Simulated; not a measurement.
One start relaxed at several levels (unnamed code in def2-TZVPD; r2SCAN unrestricted, B3LYP (VWN5) unrestricted, PBE0 unrestricted): [F3S]−, multiplicity 1.

```xyz
4

F      1.7392    -0.5914     0.0604
S      0.2288     0.4080     0.0825
F     -1.3712     1.2164    -0.0231
F     -0.5968    -1.0330    -0.1198
```
Charge -1, spin multiplicity 1.

Bonds are judged by distance (1.2 times the sum of covalent radii, 1.32 for bridging hydrogen, 1.5 where pieces are held stiffly; atoms across a flat four-ring of two O, N, S or halogen bridges, and doubly bridged s-block atoms, are not joined).

```json
[
 {"level": "r2SCAN", "first stationary point": "minimum", "lowering from it (kcal/mol)": "0.0", "final structure": "same bonds", "point group": "C2v", "F–S bonds (Å)": "1.652 to 1.822", "lowest mode (cm⁻¹)": "270", "rough cost (core-s, shared machine)": "100"},
 {"level": "B3LYP (VWN5)", "first stationary point": "minimum", "lowering from it (kcal/mol)": "0.0", "final structure": "same bonds", "point group": "C2v", "F–S bonds (Å)": "1.653 to 1.834", "lowest mode (cm⁻¹)": "256", "rough cost (core-s, shared machine)": "100"},
 {"level": "PBE0", "first stationary point": "minimum", "lowering from it (kcal/mol)": "0.0", "final structure": "same bonds", "point group": "C2v", "F–S bonds (Å)": "(withheld)", "lowest mode (cm⁻¹)": "(withheld)", "rough cost (core-s, shared machine)": "100"}
]
```

Problem. Estimate the withheld PBE0 entries.

Solution. 
- PBE0, F–S bonds (Å): 1.637 to 1.804
- PBE0, lowest mode (cm⁻¹): 280

No other multiplicity that converged ends lower. At the end point <S²> = 0.00.
